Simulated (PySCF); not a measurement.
A PySCF script (with the pyscf-properties extension) for the NMR shieldings of SMILES C#C[C@H](CBC)[Se]CC, C7H13BSe, on a GFN2-xTB geometry:

```python
import basis_set_exchange as bse
import numpy as np
from pyscf import gto, dft
from pyscf.prop import nmr

atoms = """
C    -0.547936   -2.323018   -0.009349
C    -0.398731   -1.146131   -0.183422
C    -0.169101    0.248076   -0.434494
C    -1.369707    0.941590   -1.075761
B    -2.663732    1.119269   -0.190393
C    -2.740775    0.664122    1.309513
Se    1.425072    0.429357   -1.680079
C     2.701752   -0.732088   -0.728433
C     3.181267   -0.150061    0.586189
H    -0.711590   -3.345448    0.159132
H     0.131379    0.758411    0.486517
H    -1.047623    1.933432   -1.418244
H    -1.634869    0.403644   -1.992760
H    -3.576496    1.662200   -0.689183
H    -2.174796   -0.240223    1.522731
H    -2.304431    1.451530    1.927540
H    -3.757414    0.523215    1.668009
H     2.200098   -1.691171   -0.585472
H     3.530700   -0.861175   -1.425941
H     3.931908   -0.804601    1.026846
H     3.625584    0.831703    0.433692
H     2.359031   -0.054031    1.292512
"""
names = dict.fromkeys(["C", "B", "Se", "H"], "pcSseg-1")
basis = {el: gto.basis.parse(bse.get_basis(n, elements=[el], fmt="nwchem")) for el, n in names.items()}
mol = gto.M(atom=atoms, basis=basis, charge=0, verbose=0)
mf = dft.RKS(mol, xc="PBE0")
mf.grids.level = 2
mf.grids.alignment = dft.numint.BLKSIZE   # the property module wants whole blocks of grid points
mf.conv_tol = 1e-9
mf.kernel()

calc = nmr.RKS(mf)   # GIAO
C = mf.mo_coeff
Co = C[:, mf.mo_occ > 0]
resp = mf.gen_response(singlet=True, hermi=2)
def vind(x):   # induced exchange potential for any number of trial vectors
    d = np.einsum("pi,xij,qj->xpq", C, 2 * x.reshape(-1, C.shape[1], Co.shape[1]), Co, optimize=True)
    return np.einsum("xpq,pi,qj->xij", resp(d - d.transpose(0, 2, 1)), C, Co, optimize=True).ravel()
mo1, _ = nmr.rhf.solve_mo1(calc, with_cphf=vind)
sigma = calc.kernel(mo1)
for i, s in enumerate(sigma):   # ppm
    w = np.linalg.eigvalsh((s + s.T) / 2)
    print("%2d %-2s iso %8.1f  s11 %8.1f  s22 %8.1f  s33 %8.1f" % (i, mol.atom_pure_symbol(i), w.mean(), *w))
```

Task: Give the expected output.

Result: 
```
 0 C  iso    105.7  s11     41.8  s22     46.4  s33    229.0
 1 C  iso     96.2  s11     -9.4  s22     -0.5  s33    298.4
 2 C  iso    154.0  s11    125.3  s22    164.7  s33    172.0
 3 C  iso    147.1  s11    119.5  s22    155.3  s33    166.4
 4 B  iso     10.9  s11    -66.1  s22    -22.2  s33    121.0
 5 C  iso    173.9  s11    147.1  s22    179.0  s33    195.5
 6 Se iso   1289.9  s11    933.5  s22   1193.3  s33   1742.9
 7 C  iso    153.9  s11    139.1  s22    147.5  s33    175.1
 8 C  iso    167.9  s11    146.9  s22    169.3  s33    187.7
 9 H  iso     29.6  s11     24.2  s22     25.1  s33     39.5
10 H  iso     27.5  s11     21.7  s22     27.5  s33     33.1
11 H  iso     29.9  s11     24.1  s22     29.3  s33     36.4
12 H  iso     29.4  s11     25.1  s22     28.3  s33     34.9
13 H  iso     23.8  s11     19.0  s22     25.9  s33     26.4
14 H  iso     29.5  s11     23.6  s22     29.9  s33     35.2
15 H  iso     31.3  s11     25.9  s22     30.7  s33     37.2
16 H  iso     30.2  s11     26.4  s22     27.5  s33     36.6
17 H  iso     28.4  s11     23.7  s22     28.0  s33     33.6
18 H  iso     29.3  s11     22.8  s22     27.5  s33     37.7
19 H  iso     30.2  s11     25.0  s22     26.7  s33     38.9
20 H  iso     30.3  s11     25.9  s22     28.6  s33     36.6
21 H  iso     30.3  s11     24.7  s22     31.1  s33     35.0
```

These numbers come from an equivalent density-fitted implementation of the same equations, which agrees with the script to about 0.01 ppm for H and up to a few tenths of a ppm for heavy atoms, so last digits may differ.

Relativistic effects, spin–orbit coupling among them, are left out; they matter for Se and for the light atoms bonded to it.

Size and cost of the density-fitted run: 242 basis functions, 120 s wall time on 1 thread of an Arm Neoverse N1, shared host; peak memory 1.1 GiB.
